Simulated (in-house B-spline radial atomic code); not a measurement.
Orbital energies and mean radii along the 40-electron series, configuration [Kr] 4d4. The effective charge is n√(-2ε), a non-relativistic measure. Computed with an all-electron radial atomic-structure program (B-spline basis): Dirac-Hartree-Fock, average of the configuration, finite nuclei.

```csv
ion,Z,energy of 4p1/2 (Eh),mean radius of 4p1/2 (bohr),energy of 3p3/2 (Eh),mean radius of 3p3/2 (bohr),energy of 4d5/2 (Eh),mean radius of 4d5/2 (bohr),energy of 4d3/2 (Eh),mean radius of 4d3/2 (bohr),effective charge of 4p1/2
Tl41+,81,-86.636,0.35616,-177.53,0.18055,-72.961,0.37467,-74.08,0.36805,52.653
Pb42+,82,-90.368,0.34932,-184.06,0.17777,-76.09,0.36782,-77.285,0.36116,53.775
Bi43+,83,-94.19,0.34269,-190.71,0.17507,-79.283,0.36122,-80.558,0.35452,54.901
Po44+,84,?,?,?,?,?,?,?,?,?
At45+,85,?,?,?,?,?,?,?,?,?
Rn46+,86,-106.2,0.32399,-211.4,0.16742,-89.243,0.34278,-90.783,0.33594,58.296
Fr47+,87,?,?,?,?,?,?,?,?,?
Ra48+,88,-114.68,0.3124,-225.81,0.16264,-96.203,0.33149,-97.941,0.32456,60.579
Ac49+,89,-119.06,0.30684,-233.2,0.16035,-99.778,0.32612,-101.62,0.31914,61.726
Th50+,90,-123.55,0.30143,-240.72,0.15811,-103.42,0.32092,-105.37,0.3139,62.877
```

**Question.** Fill in the row of Po44+.

**Answer.** energy of 4p1/2 (Eh): -98.102; mean radius of 4p1/2 (bohr): 0.33627; energy of 3p3/2 (Eh): -197.48; mean radius of 3p3/2 (bohr): 0.17245; energy of 4d5/2 (Eh): -82.539; mean radius of 4d5/2 (bohr): 0.35486; energy of 4d3/2 (Eh): -83.898; mean radius of 4d3/2 (bohr): 0.34811; effective charge of 4p1/2: 56.029.

**Question.** Fill in the row of At45+.

**Answer.** energy of 4p1/2 (Eh): -102.11; mean radius of 4p1/2 (bohr): 0.33004; energy of 3p3/2 (Eh): -204.38; mean radius of 3p3/2 (bohr): 0.1699; energy of 4d5/2 (Eh): -85.859; mean radius of 4d5/2 (bohr): 0.34871; energy of 4d3/2 (Eh): -87.307; mean radius of 4d3/2 (bohr): 0.34192; effective charge of 4p1/2: 57.161.

**Question.** Fill in the row of Fr47+.

**Answer.** energy of 4p1/2 (Eh): -110.39; mean radius of 4p1/2 (bohr): 0.31811; energy of 3p3/2 (Eh): -218.54; mean radius of 3p3/2 (bohr): 0.165; energy of 4d5/2 (Eh): -92.691; mean radius of 4d5/2 (bohr): 0.33704; energy of 4d3/2 (Eh): -94.328; mean radius of 4d3/2 (bohr): 0.33016; effective charge of 4p1/2: 59.436.

**Question.** How does the screening of 4p1/2 change?

**Answer.** Z less the effective charge goes from 28.35 at Z = 81 to 27.12 at Z = 90; as the effective charge is taken from the energy by the non-relativistic formula, relativistic binding enters this too.

Run times: 10 timed runs behind this took 0.49 to 1.1 s of wall time each (median 0.66 s), on one thread (processor not recorded).
